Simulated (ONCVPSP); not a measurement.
## Cutoff test, plutonium (Pu), ONCV

plutonium, optimised norm-conserving Vanderbilt (ONCV), made with ONCVPSP 4.0.1 (PBEsol, scalar-relativistic). Core [Xe] 4f14 5d10, reference 5f6 6s2 6p6 7s2. Waves: 6s+7s: rc 2.50 bohr, ncon 5, nbas 8, qcut 5.1 1/bohr, 2 projectors; 6p: rc 2.05 bohr, ncon 4, nbas 7, qcut 4.3 1/bohr, 2 projectors, debl 2.8 Ha; d scattering state at 0.42 Ha: rc 2.55 bohr, ncon 4, nbas 8, qcut 4.4 1/bohr, 2 projectors, debl 3.3 Ha; 5f: rc 1.40 bohr, ncon 4, nbas 8, qcut 11.3 1/bohr, 1 projector. Local part: polynomial inside 1.00 bohr (lpopt 5, dvloc0 -1 Ha). Core correction: Teter function fitted to the true core (icmod 2), fcfact 0.25.

In the d channel the program set the typed energies aside and used 0.050, 3.350 Ha.

Question: For each optimised wave give the share of its norm inside rc, the residual kinetic energy above qcut (Ha) and the cutoffs (Ha) for errors of 10, 1, 0.1 and 0.01 mHa per electron.

Answer:

| wave | norm inside rc | residual KE | 10 mHa | 1 mHa | 0.1 mHa | 0.01 mHa |
| --- | --- | --- | --- | --- | --- | --- |
| 6s | 0.979 | 3.1e-05 | 7.6 | 10.2 | 12.0 | 23.0 |
| 7s | 0.100 | 2.1e-05 | 5.6 | 9.2 | 11.6 | 16.1 |
| 6p | 0.719 | 2.3e-03 | 4.4 | 16.3 | 33.2 | 40.4 |
| p projector 2 | 0.109 | 6.7e-03 | 8.4 | 20.0 | 40.5 | 47.0 |
| d projector 1 | 0.050 | 1.0e-06 | 2.2 | 3.8 | 5.1 | 6.3 |
| d projector 2 | 0.161 | 3.7e-04 | 6.3 | 8.4 | 25.8 | 45.4 |
| 5f | 0.593 | 1.2e-05 | 43.0 | 51.2 | 57.8 | 65.8 |

The occupied waves need 51 Ha and 58 Ha for 1 and 0.1 mHa. Note: ghosts flagged at negative energy: s at -375.9 eV, p at -115.0 eV; GHOST(+) flagged for d at 30.3 eV. A true bound ghost makes a file unfit for plane-wave use. 1 of 4 tests not solved or not reliable.

Run time: the ONCVPSP run behind this took 8.5 s (wall time) on one thread (processor not recorded).
